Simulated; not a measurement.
A short molecular-dynamics run on `CCCCCCCCCCCCCC`.

```yaml
crystal:
  periodic: [false, false, false]
  atoms:
    - {symbol: C, position_ang: [-6.954182, 0.952717, -0.896747]}
    - {symbol: C, position_ang: [-6.015207, 0.790234, 0.298860]}
    - {symbol: C, position_ang: [-4.552722, 0.564407, -0.096982]}
    - {symbol: C, position_ang: [-3.611820, 0.391084, 1.100048]}
    - {symbol: C, position_ang: [-2.127910, 0.241665, 0.739066]}
    - {symbol: C, position_ang: [-1.791517, -1.020526, -0.065589]}
    - {symbol: C, position_ang: [-0.291085, -1.256818, -0.283448]}
    - {symbol: C, position_ang: [0.406790, -0.185648, -1.131503]}
    - {symbol: C, position_ang: [1.864994, -0.504641, -1.486466]}
    - {symbol: C, position_ang: [2.817753, -0.584794, -0.288596]}
    - {symbol: C, position_ang: [4.277830, -0.815397, -0.691093]}
    - {symbol: C, position_ang: [5.246477, -1.008630, 0.485113]}
    - {symbol: C, position_ang: [5.332390, 0.161784, 1.477897]}
    - {symbol: C, position_ang: [5.773273, 1.488327, 0.855521]}
    - {symbol: H, position_ang: [-6.938615, 0.052793, -1.547085]}
    - {symbol: H, position_ang: [-8.003817, 1.115889, -0.578430]}
    - {symbol: H, position_ang: [-6.658323, 1.817376, -1.527482]}
    - {symbol: H, position_ang: [-6.081154, 1.689002, 0.952516]}
    - {symbol: H, position_ang: [-6.356407, -0.061021, 0.929941]}
    - {symbol: H, position_ang: [-4.492591, -0.327249, -0.760114]}
    - {symbol: H, position_ang: [-4.202457, 1.421558, -0.717451]}
    - {symbol: H, position_ang: [-3.936272, -0.494287, 1.693768]}
    - {symbol: H, position_ang: [-3.732135, 1.265510, 1.777642]}
    - {symbol: H, position_ang: [-1.527095, 0.235864, 1.676097]}
    - {symbol: H, position_ang: [-1.800963, 1.145552, 0.178218]}
    - {symbol: H, position_ang: [-2.297965, -0.982972, -1.055894]}
    - {symbol: H, position_ang: [-2.223106, -1.901757, 0.460022]}
    - {symbol: H, position_ang: [-0.148780, -2.245852, -0.774025]}
    - {symbol: H, position_ang: [0.208593, -1.337882, 0.707692]}
    - {symbol: H, position_ang: [-0.171673, -0.044513, -2.071995]}
    - {symbol: H, position_ang: [0.370315, 0.794875, -0.606353]}
    - {symbol: H, position_ang: [2.242892, 0.269647, -2.190702]}
    - {symbol: H, position_ang: [1.904862, -1.465425, -2.049482]}
    - {symbol: H, position_ang: [2.499297, -1.401175, 0.397578]}
    - {symbol: H, position_ang: [2.729607, 0.354450, 0.302888]}
    - {symbol: H, position_ang: [4.618729, 0.030972, -1.328855]}
    - {symbol: H, position_ang: [4.332019, -1.713523, -1.345537]}
    - {symbol: H, position_ang: [6.263279, -1.210199, 0.079866]}
    - {symbol: H, position_ang: [4.956081, -1.927477, 1.041950]}
    - {symbol: H, position_ang: [4.350456, 0.297640, 1.982683]}
    - {symbol: H, position_ang: [6.041567, -0.117382, 2.287166]}
    - {symbol: H, position_ang: [6.748484, 1.385020, 0.333821]}
    - {symbol: H, position_ang: [5.889403, 2.278508, 1.624808]}
    - {symbol: H, position_ang: [5.040735, 1.862304, 0.110649]}
basis:
  gaussian: {orbitals: "6-31G*"}
hamiltonian: {xc: {name: r2SCAN}, dispersion: d3bj}
md: {timestep: 0.5 fs, n_steps: 15, ensemble: nve, temperature: 700, initial_velocities: maxwell_boltzmann, seed: 901}
scf: {omitted_lower_state_checks: [starts]}
```

```sh
$ dft run in.yaml --threads 2 --pin off --events-out ev --progress --plain --max-ram 32768MiB --backend cuda --devices 0, --max-vram 18GiB
```

```json
{"step": "0", "time (fs)": "0.0", "potential energy (eV)": "-14999.1333", "kinetic (eV)": "3.8002", "T (K)": "700", "conserved (eV)": "-14995.3331"}
{"step": "1", "time (fs)": "0.5", "potential energy (eV)": "-14999.0079", "kinetic (eV)": "3.6769", "T (K)": "677", "conserved (eV)": "-14995.3310"}
{"step": "2", "time (fs)": "1.0", "potential energy (eV)": "-14998.7520", "kinetic (eV)": "3.4242", "T (K)": "631", "conserved (eV)": "-14995.3278"}
{"step": "3", "time (fs)": "1.5", "potential energy (eV)": "-14998.4161", "kinetic (eV)": "3.0920", "T (K)": "570", "conserved (eV)": "-14995.3240"}
{"step": "4", "time (fs)": "2.0", "potential energy (eV)": "-14998.0591", "kinetic (eV)": "2.7385", "T (K)": "504", "conserved (eV)": "-14995.3206"}
{"step": "5", "time (fs)": "2.5", "potential energy (eV)": "-14997.7350", "kinetic (eV)": "2.4167", "T (K)": "445", "conserved (eV)": "-14995.3183"}
{"step": "6", "time (fs)": "3.0", "potential energy (eV)": "-14997.4800", "kinetic (eV)": "2.1624", "T (K)": "398", "conserved (eV)": "-14995.3176"}
{"step": "7", "time (fs)": "3.5", "potential energy (eV)": "-14997.3053", "kinetic (eV)": "1.9868", "T (K)": "366", "conserved (eV)": "-14995.3184"}
{"step": "8", "time (fs)": "4.0", "potential energy (eV)": "-14997.1982", "kinetic (eV)": "1.8780", "T (K)": "346", "conserved (eV)": "-14995.3202"}
{"step": "9", "time (fs)": "4.5", "potential energy (eV)": "-14997.1303", "kinetic (eV)": "1.8079", "T (K)": "333", "conserved (eV)": "-14995.3224"}
{"step": "10", "time (fs)": "5.0", "potential energy (eV)": "-14997.0674", "kinetic (eV)": "1.7430", "T (K)": "321", "conserved (eV)": "-14995.3244"}
{"step": "11", "time (fs)": "5.5", "potential energy (eV)": "-14996.9796", "kinetic (eV)": "1.6541", "T (K)": "305", "conserved (eV)": "-14995.3255"}
{"step": "12", "time (fs)": "6.0", "potential energy (eV)": "-14996.8507", "kinetic (eV)": "1.5253", "T (K)": "281", "conserved (eV)": "-14995.3253"}
{"step": "13", "time (fs)": "6.5", "potential energy (eV)": "-14996.6860", "kinetic (eV)": "1.3626", "T (K)": "251", "conserved (eV)": "-14995.3234"}
{"step": "14", "time (fs)": "7.0", "potential energy (eV)": "-14996.5182", "kinetic (eV)": "1.1982", "T (K)": "221", "conserved (eV)": "-14995.3201"}
{"step": "15", "time (fs)": "7.5", "potential energy (eV)": "-14996.4023", "kinetic (eV)": "1.0861", "T (K)": "200", "conserved (eV)": "-14995.3162"}
```

Velocities are drawn at the set temperature; a run this short doesn't reach equilibrium.

The 6-31G sets use Cartesian d functions.

Frames (Å, forces in eV/Å):

```xyz
44
time=0.0 fs
C    -6.954    0.953   -0.897   -0.186    0.034   -0.340
C    -6.015    0.790    0.299   -0.097    0.014    0.479
C    -4.553    0.564   -0.097    0.150   -0.025   -0.484
C    -3.612    0.391    1.100   -0.196   -0.045    0.406
C    -2.128    0.242    0.739    0.329    0.302    0.055
C    -1.792   -1.021   -0.066   -0.344   -0.225   -0.188
C    -0.291   -1.257   -0.283    0.261   -0.311    0.197
C     0.407   -0.186   -1.132   -0.223    0.385   -0.068
C     1.865   -0.505   -1.486    0.169   -0.121   -0.404
C     2.818   -0.585   -0.289   -0.157    0.041    0.473
C     4.278   -0.815   -0.691    0.102    0.046   -0.438
C     5.246   -1.009    0.485    0.205   -0.312    0.046
C     5.332    0.162    1.478   -0.141   -0.045    0.404
C     5.773    1.488    0.856    0.110    0.317   -0.202
H    -6.939    0.053   -1.547    0.013    0.302    0.248
H    -8.004    1.116   -0.578    0.381   -0.060   -0.080
H    -6.658    1.817   -1.527   -0.082   -0.296    0.241
H    -6.081    1.689    0.953    0.027   -0.282   -0.242
H    -6.356   -0.061    0.930    0.113    0.264   -0.235
H    -4.493   -0.327   -0.760   -0.031    0.276    0.240
H    -4.202    1.422   -0.717   -0.116   -0.259    0.215
H    -3.936   -0.494    1.694    0.110    0.269   -0.212
H    -3.732    1.266    1.778    0.051   -0.265   -0.236
H    -1.527    0.236    1.676   -0.202   -0.017   -0.289
H    -1.801    1.146    0.178   -0.123   -0.306    0.162
H    -2.298   -0.983   -1.056    0.182    0.013    0.319
H    -2.223   -1.902    0.460    0.150    0.282   -0.150
H    -0.149   -2.246   -0.774   -0.057    0.320    0.138
H     0.209   -1.338    0.708   -0.171    0.055   -0.320
H    -0.172   -0.045   -2.072    0.189   -0.066    0.291
H     0.370    0.795   -0.606    0.025   -0.334   -0.150
H     2.243    0.270   -2.191   -0.127   -0.227    0.243
H     1.905   -1.465   -2.049   -0.022    0.297    0.203
H     2.499   -1.401    0.398    0.105    0.245   -0.239
H     2.730    0.354    0.303    0.042   -0.285   -0.205
H     4.619    0.031   -1.329   -0.111   -0.259    0.235
H     4.332   -1.714   -1.346   -0.025    0.268    0.233
H     6.263   -1.210    0.080   -0.332    0.095    0.119
H     4.956   -1.927    1.042    0.070    0.314   -0.175
H     4.350    0.298    1.983    0.321   -0.038   -0.202
H     6.042   -0.117    2.287   -0.210    0.094   -0.294
H     6.748    1.385    0.334   -0.339    0.005    0.185
H     5.889    2.279    1.625   -0.048   -0.301   -0.247
H     5.041    1.862    0.111    0.236   -0.162    0.266
44
time=1.5 fs
C    -6.950    0.950   -0.904   -0.334   -0.441    0.056
C    -6.021    0.791    0.321    0.295   -1.969   -1.278
C    -4.560    0.576   -0.088    0.568   -1.063   -1.050
C    -3.602    0.396    1.096   -0.484    1.284    1.307
C    -2.128    0.242    0.737    1.430    0.017   -0.033
C    -1.781   -1.010   -0.066   -0.988   -0.703   -1.849
C    -0.269   -1.265   -0.299   -0.292    0.322    1.680
C     0.402   -0.195   -1.135    0.925    0.445    0.223
C     1.879   -0.498   -1.490   -0.855   -1.234   -0.939
C     2.813   -0.586   -0.293   -0.342   -0.079    1.303
C     4.259   -0.814   -0.681    0.782   -0.225   -0.939
C     5.222   -1.006    0.487    0.800   -1.514    0.578
C     5.328    0.160    1.483   -0.181    0.185    0.047
C     5.767    1.498    0.864    0.586    0.309   -0.820
H    -6.946    0.014   -1.542   -0.007    0.911    0.624
H    -7.991    1.147   -0.570    0.346   -0.225   -0.185
H    -6.671    1.805   -1.542    0.154   -0.213    0.127
H    -5.994    1.647    0.927   -0.522    1.539    1.131
H    -6.362   -0.082    0.939    0.172    0.625   -0.315
H    -4.471   -0.325   -0.784   -0.180    0.876    0.704
H    -4.209    1.438   -0.690   -0.154   -0.112    0.083
H    -3.916   -0.472    1.690   -0.073   -0.123    0.046
H    -3.773    1.313    1.800    0.502   -1.333   -0.991
H    -1.417    0.158    1.615   -1.023    0.505   -0.272
H    -1.777    1.113    0.145   -0.194   -0.045    0.292
H    -2.340   -1.007   -1.082    0.929    0.171    1.176
H    -2.210   -1.897    0.422    0.054   -0.022    0.271
H    -0.134   -2.240   -0.761    0.007   -0.382   -0.217
H     0.214   -1.339    0.739   -0.397    0.120   -1.183
H    -0.139   -0.087   -2.078   -0.260    0.211   -0.093
H     0.376    0.769   -0.582   -0.141   -0.194   -0.341
H     2.233    0.220   -2.250    0.111    0.313    0.435
H     1.859   -1.455   -2.105    0.241    0.501    0.829
H     2.563   -1.455    0.420   -0.173    1.175   -0.874
H     2.680    0.390    0.297    0.306   -1.156   -0.483
H     4.631    0.059   -1.278   -0.250   -0.621    0.047
H     4.340   -1.756   -1.328   -0.195    1.205    0.525
H     6.252   -1.225    0.064   -0.851    0.193    0.346
H     4.929   -1.970    1.074    0.379    1.444   -0.814
H     4.348    0.235    1.985    0.174    0.309    0.037
H     6.057   -0.107    2.250    0.076   -0.167    0.241
H     6.761    1.367    0.319   -1.145    0.109    0.452
H     5.925    2.353    1.566   -0.199   -0.785   -0.022
H     5.012    1.859    0.132    0.402   -0.165    0.140
44
time=3.5 fs
C    -6.946    0.945   -0.913   -0.241   -0.491    0.962
C    -6.029    0.787    0.347    0.735   -1.842   -2.231
C    -4.568    0.588   -0.080    0.961   -1.655   -1.071
C    -3.591    0.406    1.094   -0.678    1.722    1.522
C    -2.124    0.243    0.733    2.377   -0.420   -0.271
C    -1.769   -0.997   -0.072   -1.249   -1.364   -2.671
C    -0.240   -1.276   -0.314   -1.241    0.715    2.359
C     0.397   -0.206   -1.138    2.011    0.340    0.148
C     1.895   -0.493   -1.498   -1.924   -1.816   -1.242
C     2.805   -0.587   -0.294   -0.302   -0.242    1.250
C     4.237   -0.812   -0.670    1.402   -0.089   -0.789
C     5.192   -1.006    0.490    1.145   -1.696    0.848
C     5.321    0.157    1.489   -0.055    0.370   -0.247
C     5.760    1.513    0.873    0.529    0.025   -1.042
H    -6.957   -0.009   -1.514   -0.014    0.875    0.527
H    -7.965    1.180   -0.565   -0.031   -0.325   -0.185
H    -6.681    1.783   -1.558    0.455    0.031   -0.098
H    -5.896    1.642    0.932   -0.984    1.751    1.360
H    -6.364   -0.089    0.943    0.064    0.547   -0.051
H    -4.449   -0.294   -0.792   -0.281    0.801    0.677
H    -4.222    1.457   -0.651   -0.140    0.191   -0.155
H    -3.892   -0.448    1.687   -0.254   -0.527    0.305
H    -3.811    1.333    1.798    0.861   -1.519   -1.063
H    -1.305    0.072    1.525   -1.715    1.098    0.123
H    -1.752    1.069    0.111   -0.206    0.428    0.291
H    -2.365   -1.033   -1.078    1.223    0.382    1.121
H    -2.192   -1.891    0.382   -0.044   -0.329    0.699
H    -0.114   -2.246   -0.751    0.030   -0.843   -0.458
H     0.209   -1.337    0.742   -0.230    0.107   -1.281
H    -0.106   -0.136   -2.090   -0.645    0.474   -0.366
H     0.379    0.730   -0.561   -0.305    0.254   -0.387
H     2.224    0.165   -2.314    0.353    0.835    0.648
H     1.807   -1.425   -2.150    0.542    0.161    1.164
H     2.641   -1.487    0.421   -0.780    1.446   -0.971
H     2.624    0.399    0.273    0.545   -1.327   -0.314
H     4.640    0.076   -1.209   -0.265   -0.624   -0.400
H     4.343   -1.773   -1.287   -0.329    1.419    0.288
H     6.209   -1.238    0.055   -0.710    0.177    0.333
H     4.906   -1.980    1.091    0.386    1.652   -0.894
H     4.351    0.162    1.991   -0.049    0.682    0.367
H     6.080   -0.100    2.210    0.282   -0.399    0.677
H     6.741    1.346    0.314   -1.182    0.135    0.326
H     5.966    2.425    1.488   -0.340   -1.072    0.412
H     4.987    1.851    0.165    0.290   -0.036   -0.220
44
time=5.5 fs
C    -6.942    0.939   -0.918    0.063    0.404    1.917
C    -6.034    0.778    0.366    1.559    1.154   -1.605
C    -4.573    0.596   -0.074    1.076   -0.926   -0.313
C    -3.582    0.422    1.097   -0.543    0.291    0.970
C    -2.113    0.243    0.729    2.242   -0.542   -0.798
C    -1.762   -0.990   -0.086   -0.859   -2.126   -1.744
C    -0.216   -1.284   -0.322   -2.164   -0.007    1.196
C     0.399   -0.216   -1.141    2.188    0.278   -0.726
C     1.906   -0.493   -1.510   -2.314   -1.353   -0.995
C     2.796   -0.589   -0.292   -0.073   -0.324   -0.082
C     4.219   -0.811   -0.661    1.524    0.721    0.070
C     5.165   -1.012    0.497    0.945   -0.328    0.672
C     5.315    0.156    1.495    0.405    0.310    0.145
C     5.754    1.527    0.879   -0.439   -0.556   -0.734
H    -6.968   -0.001   -1.468   -0.028   -0.118   -0.132
H    -7.939    1.202   -0.567   -0.465   -0.272   -0.102
H    -6.674    1.762   -1.577    0.580    0.070   -0.121
H    -5.837    1.696    0.982   -1.590   -0.490   -0.111
H    -6.364   -0.078    0.945   -0.199   -0.067    0.452
H    -4.436   -0.235   -0.777   -0.208   -0.194   -0.103
H    -4.241    1.483   -0.618   -0.143    0.277   -0.240
H    -3.878   -0.442    1.695   -0.196   -0.339    0.133
H    -3.816    1.299    1.757    0.815   -0.390   -0.175
H    -1.257    0.027    1.442   -1.577    1.354    0.939
H    -1.734    1.041    0.087   -0.194    0.757    0.219
H    -2.346   -1.044   -1.035    0.657    0.448   -0.136
H    -2.175   -1.897    0.368    0.043   -0.148    0.745
H    -0.093   -2.281   -0.757   -0.076   -0.112   -0.168
H     0.196   -1.331    0.700    0.345    0.006   -0.152
H    -0.095   -0.168   -2.114   -0.532    0.566    0.091
H     0.370    0.700   -0.554   -0.343    0.656   -0.319
H     2.227    0.141   -2.353    0.401    0.952    0.882
H     1.775   -1.390   -2.152    0.665   -0.682    0.823
H     2.688   -1.468    0.387   -1.371    0.544   -0.238
H     2.589    0.360    0.239    0.516   -0.349    0.387
H     4.639    0.071   -1.157   -0.101   -0.177   -0.896
H     4.335   -1.740   -1.238   -0.273    0.391   -0.576
H     6.141   -1.245    0.057    0.279   -0.009   -0.027
H     4.896   -1.930    1.075   -0.007    0.465   -0.127
H     4.352    0.115    2.010   -0.008    0.900    0.490
H     6.112   -0.107    2.193   -0.129   -0.317    0.432
H     6.679    1.330    0.320   -0.125   -0.030   -0.341
H     5.994    2.458    1.426   -0.351   -0.827    0.926
H     4.972    1.841    0.189    0.005    0.135   -0.527
44
time=7.5 fs
C    -6.938    0.934   -0.918    0.249    1.381    2.358
C    -6.034    0.772    0.379    1.720    2.480   -1.192
C    -4.574    0.600   -0.070    1.022    0.457    0.607
C    -3.574    0.438    1.102    0.057   -2.551   -0.505
C    -2.095    0.241    0.722    1.011   -0.128   -1.698
C    -1.757   -0.989   -0.106    0.266   -2.583    0.559
C    -0.198   -1.293   -0.327   -2.837   -0.694   -0.578
C     0.408   -0.225   -1.147    1.706    0.529   -1.445
C     1.909   -0.497   -1.525   -2.061   -0.384   -0.289
C     2.787   -0.592   -0.291    0.187   -0.089   -2.007
C     4.206   -0.807   -0.652    1.304    1.727    0.912
C     5.141   -1.018    0.505    0.954    2.026   -0.165
C     5.310    0.156    1.501    0.731    0.185    0.714
C     5.747    1.540    0.883   -1.678   -1.185   -0.462
H    -6.980    0.003   -1.427   -0.037   -1.005   -0.660
H    -7.931    1.213   -0.573   -0.519   -0.167   -0.093
H    -6.646    1.742   -1.600    0.464   -0.166    0.119
H    -5.836    1.736    1.031   -1.694   -1.576   -0.895
H    -6.370   -0.068    0.963   -0.270   -0.331    0.565
H    -4.432   -0.184   -0.767   -0.049   -1.229   -0.982
H    -4.265    1.519   -0.594   -0.167    0.002   -0.136
H    -3.870   -0.449    1.707   -0.026    0.164   -0.210
H    -3.792    1.253    1.713    0.320    1.830    1.499
H    -1.266    0.033    1.395   -0.597    1.152    1.907
H    -1.724    1.041    0.072   -0.226    0.701    0.255
H    -2.304   -1.039   -1.000   -0.528    0.300   -2.055
H    -2.156   -1.907    0.380    0.145    0.299    0.414
H    -0.075   -2.319   -0.769   -0.165    0.732    0.187
H     0.196   -1.325    0.653    0.920   -0.111    1.356
H    -0.104   -0.178   -2.134   -0.217    0.513    0.645
H     0.349    0.694   -0.560   -0.222    0.561   -0.377
H     2.246    0.152   -2.358    0.261    0.690    0.972
H     1.768   -1.382   -2.125    0.635   -1.433    0.115
H     2.684   -1.430    0.346   -1.675   -1.083    0.922
H     2.572    0.310    0.221    0.241    1.128    1.192
H     4.633    0.059   -1.137    0.031    0.256   -1.104
H     4.316   -1.693   -1.211   -0.091   -1.047   -1.481
H     6.084   -1.252    0.058    1.178   -0.190   -0.328
H     4.884   -1.866    1.057   -0.676   -1.687    1.241
H     4.354    0.101    2.047    0.254    0.947    0.338
H     6.138   -0.126    2.193   -0.650   -0.075   -0.003
H     6.612    1.312    0.313    1.058   -0.228   -1.015
H     6.009    2.460    1.399   -0.237   -0.338    1.259
H     4.958    1.835    0.194   -0.092    0.221   -0.456
```

Hardware: 2 threads of AMD EPYC 7R13 on a shared host and a share (18 GiB) of an NVIDIA H100 80GB HBM3. Wall time 57 s.
